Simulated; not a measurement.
GaMe2(NH2) (C₂H₈GaN). Charge 0, multiplicity 3. Geometry r2SCAN-D4/def2-SVP, that of the neutral singlet; atoms count from 1.

```xyz
12

Ga   -0.127   -0.028   -0.041
C     0.391   -0.667    1.742
H    -0.405   -1.263    2.216
H     0.622    0.183    2.405
H     1.301   -1.288    1.689
C     1.009    0.975   -1.290
H     0.459    1.285   -2.192
H     1.868    0.361   -1.608
H     1.422    1.878   -0.810
N    -1.822   -0.401   -0.589
H    -2.504   -0.916   -0.041
H    -2.214   -0.121   -1.482
```

At PBE0-D4/def2-TZVP a singlet of charge 0 lies 5.39 eV below the triplet at the same geometry.

Question: Estimate the Mulliken populations from the PBE0/def2-TZVP orbitals of the program.

Answer: 
```csv
atom,charge (e),spin (α − β)
Ga1,-0.22,1.11
C2,-0.52,-0.04
H3,0.11,0.00
H4,0.15,0.01
H5,0.15,0.01
C6,-0.52,-0.04
H7,0.11,0.00
H8,0.15,0.01
H9,0.15,0.01
N10,-0.12,1.00
H11,0.28,-0.03
H12,0.28,-0.03
```
Mulliken values depend strongly on the basis.

Question: Where does the spin sit?

Answer: Summed by element: Ga 1.11, C -0.08, H -0.04, N 1.00, of 2 unpaired in all. Largest on single atoms: Ga1 1.11, N10 1.00, C6 -0.04.

Question: And the Mayer bond orders between heavy atoms (over 0.3)?

Answer: Ga1–C2 0.99 (1.96 Å); Ga1–C6 0.99 (1.96 Å); Ga1–N10 0.62 (1.82 Å).
